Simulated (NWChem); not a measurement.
C2H9AlS; SMILES of its parts S.[AlH]([CH3])[CH3]

```xyz
13

Al    -0.0330    -0.7521     0.5205
H     -0.0227    -0.5982     2.1203
C      1.6285    -1.3106    -0.3861
H      1.7669    -2.4010    -0.2742
H      2.5289    -0.8378     0.0404
H      1.6223    -1.1090    -1.4709
C     -1.7760    -1.0684    -0.3583
H     -2.0677    -2.1281    -0.2452
H     -1.7566    -0.8681    -1.4437
H     -2.5981    -0.4764     0.0792
S      0.1727     1.8295     0.1321
H     -0.2646     1.8947    -1.1457
H     -1.0350     2.1673     0.6356
```
Atoms are numbered in this order, from 1.

Program: NWChem. Structure relaxed at the PBE0/def2-SVP level. Not confirmed as a minimum by frequencies. Atomic charges in e: unrestrained fits to the electrostatic potential beside Mulliken populations; buried atoms are poorly determined by the fit.

Predict the results for B3LYP/def2-SVP. Quantities: ESP Al1; Mulliken Al1; ESP C3; Mulliken C3; ESP C7; Mulliken C7; ESP S11; Mulliken S11; relative RMS misfit of the potential (%).


```json
{
 "ESP Al1": "0.64",
 "Mulliken Al1": "0.53",
 "ESP C3": "-0.31",
 "Mulliken C3": "-0.33",
 "ESP C7": "-0.45",
 "Mulliken C7": "-0.33",
 "ESP S11": "-0.18",
 "Mulliken S11": "-0.02",
 "relative RMS misfit of the potential (%)": "28"
}
```
